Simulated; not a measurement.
Reaction (redistribution): `[OH][AlH][SiH2]P` + `C[CH2][InH2]` → `[AlH2][SiH2]P` + `C[CH2][InH][OH]`

Computed with an electronic-structure code on PBE0-D4/def2-TZVP structures; ΔE is electronic, products minus reactants. CCSD(T)/CBS adds triple-zeta CCSD(T) − MP2 to the extrapolated MP2 energy (def2 sets, frozen cores). Functionals use def2-TZVPP. def2 core potentials past Kr. For In outer-core shells are correlated without core-valence functions, which leaves a few kJ/mol of doubt a bond. Each species was taken in one conformer, which may not be the lowest.

`[OH][AlH][SiH2]P`:

```xyz
10

O    -2.300    1.063    0.052
Al   -0.670    1.237   -0.391
Si    0.530   -0.835   -0.837
P     1.537   -1.586    1.062
H    -2.855    1.795    0.319
H    -0.007    2.682   -0.367
H    -0.334   -1.953   -1.311
H     1.633   -0.670   -1.827
H     0.388   -1.414    1.882
H     2.079   -0.320    1.417
```

`C[CH2][InH2]`:

Cartesian coordinates in Å:
```
C 0.092 -0.141 -1.369
C -0.031 -0.703 0.040
In -0.084 0.768 1.628
H 0.112 -0.935 -2.124
H 1.005 0.446 -1.495
H -0.743 0.519 -1.618
H 0.799 -1.381 0.266
H -0.937 -1.311 0.143
H -0.221 0.281 3.285
H 0.009 2.456 1.244
```

`[AlH2][SiH2]P`:

```xyz
9

Al   -0.908    1.586    0.846
Si    0.569    0.171   -0.512
P    -0.290   -1.925   -0.626
H    -2.461    1.630    0.516
H    -0.345    2.448    2.055
H     1.985    0.175   -0.043
H     0.577    0.669   -1.921
H     0.917   -2.538   -1.058
H    -0.045   -2.217    0.743
```

`C[CH2][InH][OH]`:

```xyz
11

C    -1.509   -0.378    0.800
C    -0.106   -0.618    0.257
In    0.818    1.068   -0.724
O     2.657    0.722   -1.432
H    -1.527    0.423    1.544
H    -2.210   -0.096    0.011
H    -1.911   -1.275    1.283
H    -0.101   -1.436   -0.469
H     0.578   -0.921    1.056
H     0.344    2.681   -1.053
H     2.968   -0.171   -1.272
```

```tsv
level	ΔE (kcal/mol)	difference from CCSD(T)/CBS
BLYP-D4	23.2	0.3
r2SCAN-D4	24.6	1.7
B97M-V	24.1	1.2
PBE0-D4	24.5	1.6
r2SCAN0-D4	25.8	2.9
ωB97M-V	25.2	2.3
PBE-QIDH	24.9	2.0
BLYP	22.8	-0.1
r2SCAN	24.5	1.6
r2SCAN0	25.7	2.8
RPA@PBE/def2-TZVPP	23.1	0.2
CCSD/def2-SVP	25.0	2.1
CCSD(T)/def2-SVP	24.6	1.7
MP2/def2-TZVPP	24.4	1.5
HF/def2-QZVPP	26.1	3.2
SCS-MP2/def2-QZVPP	23.3	0.4
CCSD(T)/CBS	22.9	0
```

Largest T1 diagnostic among the species: 0.014.

From BLYP to BHLYP (50 % exact exchange), in def2-TZVPP and without D4, ΔE moves by +3.0 kcal/mol. Leaving LDA and LC-ωPBE aside and taking each functional with its dispersion term where it has one, the values, not all of them listed here, spread over 3.6 kcal/mol, from revPBE-D4 to BHLYP-D4. LDA lies +2.5 kcal/mol from PBE without D4.

CCSD(T)/CBS has its own doubt, a few kJ/mol and more with outer-core shells, so smaller differences from it don't rank the levels.

Wall times of runs on species here (9 to 11 atoms): revPBE-D4/def2-TZVPP single point (4 runs), 1.2 to 3.3 s each; BHLYP-D4/def2-TZVPP single point (4 runs), 1.8 to 5 s each; r2SCAN-D4/def2-TZVPP single point (4 runs), 2.9 to 8 s each; CCSD(T)/def2-SVP single point (4 runs), 1.4 to 4.1 s each; MP2/def2-QZVPP single point (4 runs), 13 to 29 s each; PBE0-D4/def2-TZVP vibrational analysis (4 runs), 72 s to 3.2 min each. They ran on 2 to 4 threads of various Arm Neoverse and Intel Xeon processors (where recorded). Some hosts were shared with other jobs. The program was a development build.
